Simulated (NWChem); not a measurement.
|  | SMILES | formula | geometry optimised at |
|---|---|---|---|
| A | C=CB(O)O | C2H5BO2 | PBE0/def2-SVP |
| B | CB(O)C=O | C2H5BO2 | PBE0/def2-SVP |
| C | BOC(C)=O | C2H5BO2 | PBE0/def2-SVP |
| D | CB1OCO1 | C2H5BO2 | PBE0/def2-SVP |

Question: Rank by dipole moment, lowest first, as NWChem gives it at PW6B95/def2-TZVP. Flexible species stand in one conformer each, which need not be the lowest.

Answer: D (0.21 D), A (1.28 D), B (1.81 D), C (2.31 D)
